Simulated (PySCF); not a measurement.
# Bond energies at PBE0/def2-TZVPP beside a composite method

PySCF, lowest determinants of a PBE0 search. The composite is CCSD(T) extrapolated to the basis-set limit from two correlation-consistent sets, with core-valence (CV) and scalar-relativistic (SR) terms as its label shows; it has no spin–orbit coupling and nothing beyond (T).

```json
{"species": "PbS", "state (unpaired electrons)": "singlet (closed shell)", "De PBE0 (eV)": "4.62", "De composite (eV)": "4.69", "composite": "CCSD(T)/CBS(DT)+CV", "dissociates to": "Pb + S"}
{"species": "AtCl", "state (unpaired electrons)": "singlet (closed shell)", "De PBE0 (eV)": "2.34", "De composite (eV)": "2.36", "composite": "CCSD(T)/CBS(TQ)+CV", "dissociates to": "At + Cl"}
{"species": "SiO", "state (unpaired electrons)": "singlet (closed shell)", "De PBE0 (eV)": "7.90", "De composite (eV)": "8.31", "composite": "CCSD(T)/CBS(TQ)+CV+SR", "dissociates to": "Si + O"}
{"species": "CsBr", "state (unpaired electrons)": "singlet (closed shell)", "De PBE0 (eV)": "4.07", "De composite (eV)": "4.07", "composite": "CCSD(T)/CBS(DT)", "dissociates to": "Cs + Br"}
{"species": "GeS", "state (unpaired electrons)": "singlet (closed shell)", "De PBE0 (eV)": "5.66", "De composite (eV)": "5.68", "composite": "CCSD(T)/CBS(DT)+CV", "dissociates to": "Ge + S"}
{"species": "LiSi", "state (unpaired electrons)": "quartet (σ ↑, π ↑↑)", "De PBE0 (eV)": "1.79", "De composite (eV)": "1.88", "composite": "CCSD(T)/CBS(TQ)+CV+SR", "dissociates to": "Li + Si"}
{"species": "K2", "state (unpaired electrons)": "singlet (closed shell)", "De PBE0 (eV)": "0.50", "De composite (eV)": "0.55", "composite": "CCSD(T)/CBS(DT)", "dissociates to": "K + K"}
{"species": "SiBr", "state (unpaired electrons)": "doublet (π ↑)", "De PBE0 (eV)": "3.93", "De composite (eV)": "3.88", "composite": "CCSD(T)/CBS(TQ)", "dissociates to": "Si + Br"}
```

Task: Does PBE0 bind more or less than the composite, by how much on average, and where is the difference largest?

Result: PBE0/def2-TZVPP binds less on average, method and basis taken together: the mean signed difference is -0.08 eV and the mean absolute one 0.09 eV; it is largest for SiO (-0.41 eV).

The molecules are drawn from runs that passed checks on state, spin purity and fit, so the hardest cases are missing and the errors look smaller than over all diatomics.

Correlated steps freeze the inner cores (6 to 37 orbitals); shallow outer-core shells are correlated. Closed-shell solutions of metal pairs were not tested for spin polarisation, which can lower them a little. These are scalar-relativistic numbers at best; spin–orbit coupling would shift them, the dissociation energy most. Where the molecule has an RHF reference, its open-shell atoms are computed with UHF. The CCSD T1 diagnostic is raised in GeS, PbS, SiO, a sign that a single reference may not be enough there. States were picked by a PBE0 search and need not be the measured ground states.
